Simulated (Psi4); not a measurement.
Psi4 was given this input:
```
memory 2 GB

molecule {
0 2
C    -0.00000000   -0.00000000   -0.72327392
C     0.00000000    0.00000000    0.46866225
H     0.00000000    0.00000000    1.52766999
}

set {
  basis 6-31g**
  reference uks
  scf_type pk
  puream true
  d_convergence 1e-8
  dft_radial_points 99
  dft_spherical_points 590
}

energy('revpbe')
print_variables()
```

Estimate the total energy that Psi4 with REVPBE/6-31G** returns for this input.

-76.5861 Eh

Estimate the <S^2> that REVPBE/6-31G** returns for this input.

0.773

These values belong to the state on which the SCF converged, which isn't shown to be the lowest.

Roughly what does it cost on one core?

around 13 core-seconds (rough).
